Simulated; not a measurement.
Isoelectronic series with 18 electrons, all held in the configuration [Ar], which need not be the ground one along the series. Calculated with a radial shooting solver on a logarithmic mesh with Libxc functionals: scalar-relativistic Kohn-Sham, SCAN, spin-polarised, spherical densities, finite nucleus; meta-GGA in the generalised Kohn-Sham scheme; Fermi nuclear charge, rms radius of each element as measured or else 0.836 A^(1/3) + 0.57 fm. Total energies (hartree) and mean radii <r> (bohr):

ion	E (hartree)	3p	3s	2p
Hg62+	-15426.3665	0.1681	0.1695	0.06261
Tl63+	-15868.2342	0.1656	0.1667	0.06169
Pb64+	-16318.0369	0.1631	0.1640	0.06078
Bi65+	-16775.9237	0.1607	0.1613	0.05990
Po66+	-17241.9662	0.1583	0.1587	0.05905
At67+	-17716.4753	0.1560	0.1562	0.05821
Rn68+	-18199.0327	0.1537	0.1537	0.05739
Fr69+	-18690.5326	0.1515	0.1512	0.05659
Ra70+	-19190.7200	0.1494	0.1489	0.05581
Ac71+	-19700.0550	0.1473	0.1465	0.05504
Th72+	-20217.8903	0.1453	0.1442	0.05429
Pa73+	-20745.6729	0.1433	0.1420	0.05356
U74+	-21281.8682	0.1413	0.1398	0.05285
Np75+	-21828.8147	0.1394	0.1377	0.05215
Pu76+	-22384.2456	0.1376	0.1355	0.05146
Am77+	-22950.3089	0.1358	0.1335	0.05079
Cm78+	-23527.1645	0.1340	0.1314	0.05013
Bk79+	-24113.8930	0.1322	0.1294	0.04949
Cf80+	-24711.0226	0.1305	0.1275	0.04885
Es81+	-25319.1412	0.1289	0.1255	0.04823
Fm82+	-25938.0913	0.1272	0.1236	0.04763
Md83+	-26568.6190	0.1256	0.1218	0.04703
No84+	-27210.7622	0.1241	0.1199	0.04645

Time and hardware: 23 timed runs behind this took 0.07 to 0.08 s of wall time each (median 0.07 s), on one thread (processor not recorded).
